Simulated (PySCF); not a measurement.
The aim was a calculation of I3Si, doublet, at a GFN2-xTB geometry (all electrons, no relativity) with HF/STO-3G run with PySCF.

The PySCF input:
```python
from pyscf import gto, scf

mol = gto.Mole()
mol.atom = '''
    I    -1.93127252   -1.33453319   -0.03701836
    Si    0.01593701   -0.00484828    0.77588505
    I     2.11920502   -1.00358043   -0.11814888
    I    -0.19214227    2.33939430   -0.04978353
'''
mol.basis = 'sto-3g'
mol.spin = 3
mol.verbose = 4
mol.build()

mf = scf.UHF(mol)
mf.kernel()
```

The log (banner, timings and long lists left out):

```
PySCF version 2.14.0

[INPUT] verbose = 4
[INPUT] num. atoms = 4
[INPUT] num. electrons = 173
[INPUT] charge = 0
[INPUT] spin (= nelec alpha-beta = 2S) = 3
[INPUT] symmetry False subgroup None
[INPUT] Mole.unit = angstrom
[INPUT] Symbol           X                Y                Z      unit          X                Y                Z       unit  Magmom
[INPUT]  1 I     -1.931272520000  -1.334533190000  -0.037018360000 AA   -3.649576134699  -2.521902233242  -0.069954561981 Bohr   0.0
[INPUT]  2 Si     0.015937010000  -0.004848280000   0.775885050000 AA    0.030116584144  -0.009161921375   1.466210248644 Bohr   0.0
[INPUT]  3 I      2.119205020000  -1.003580430000  -0.118148880000 AA    4.004717089603  -1.896492156673  -0.223269025124 Bohr   0.0
[INPUT]  4 I     -0.192142270000   2.339394300000  -0.049783530000 AA   -0.363096267252   4.420814524369  -0.094077237214 Bohr   0.0

nuclear repulsion = 1569.3708430515
number of shells = 38
number of NR pGTOs = 270
number of NR cGTOs = 90
basis = sto-3g
ecp = {}

******** <class 'pyscf.scf.uhf.UHF'> ********
method = UHF
initial guess = minao
damping factor = 0
level_shift factor = 0
DIIS = <class 'pyscf.scf.diis.CDIIS'>
diis_start_cycle = 1
diis_space = 8
diis_damp = 0
SCF conv_tol = 1e-09
SCF conv_tol_grad = None
SCF max_cycles = 50
direct_scf = True
direct_scf_tol = 1e-13
number electrons alpha = 88  beta = 85
Set gradient conv threshold to 3.16228e-05
init E= -20770.9969461285

cycle= 1 E= -20837.5220188626  delta_E= -66.5  |g|= 0.161  |ddm|= 2.68
cycle= 2 E= -20837.5470924283  delta_E= -0.0251  |g|= 0.027  |ddm|= 0.394

cycle= 3 E= -20837.5480764998  delta_E= -0.000984  |g|= 0.00759  |ddm|= 0.0731

cycle= 4 E= -20837.5481981202  delta_E= -0.000122  |g|= 0.00187  |ddm|= 0.0269

cycle= 5 E= -20837.5482083763  delta_E= -1.03e-05  |g|= 0.000464  |ddm|= 0.0094

cycle= 6 E= -20837.5482091826  delta_E= -8.06e-07  |g|= 9.04e-05  |ddm|= 0.00321

cycle= 7 E= -20837.5482092128  delta_E= -3.02e-08  |g|= 1.46e-05  |ddm|= 0.000691

cycle= 8 E= -20837.5482092134  delta_E= -6.18e-10  |g|= 1.73e-06  |ddm|= 9.49e-05

Extra cycle  E= -20837.5482092134  delta_E= -3.64e-12  |g|= 6.29e-07  |ddm|= 5.55e-06
converged SCF energy = -20837.5482092134  <S^2> = 3.752566  2S+1 = 4.0012828
```

Question: Why isn't this the intended calculation, and what should change?

Answer: The spin was typed as 3, another state of the same parity. The run ends without an error, but with the wrong result: -20837.54821 Eh against -20837.78595 Eh for the correct input (149.2 kcal/mol). Signs: electrons (alpha, beta) 88, 85 in place of 87, 86; <S^2> 3.75 in place of 0.76. Mend: spin=1.
```diff
 mol.basis = 'sto-3g'
-mol.spin = 3
+mol.spin = 1
 mol.build()
```
